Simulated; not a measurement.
The numbers below are computed, except where a source is named.
Isoelectronic series with 8 electrons, each ion in its NIST ground configuration. Level of theory: scalar-relativistic Kohn-Sham, PBE, spin-polarised, spherical densities, finite nucleus; open shells are filled with parallel spins first (spin-orbit coupling, left out, can overturn this in heavy ions); Fermi nuclear charge, rms radius of each element as measured or else 0.836 A^(1/3) + 0.57 fm (a radial shooting solver on a logarithmic mesh with Libxc functionals). Total energies (hartree) and orbital eigenvalues (eV):

Bh99+: configuration [He] 2s2 2p4; E (hartree) -23231.5774; 2p down -37968.56; 2p up -38064.87
Hs100+: configuration [He] 2s2 2p4; E (hartree) -23782.2793; 2p down -38784.37; 2p up -38881.80
Mt101+: configuration [He] 2s2 2p4; E (hartree) -24343.1636; 2p down -39610.89; 2p up -39709.44
Ds102+: configuration [He] 2s2 2p4; E (hartree) -24916.0763; 2p down -40448.13; 2p up -40547.82

Timing: 4 timed runs behind this took 0.08 to 0.09 s of wall time each, on one thread (processor not recorded).
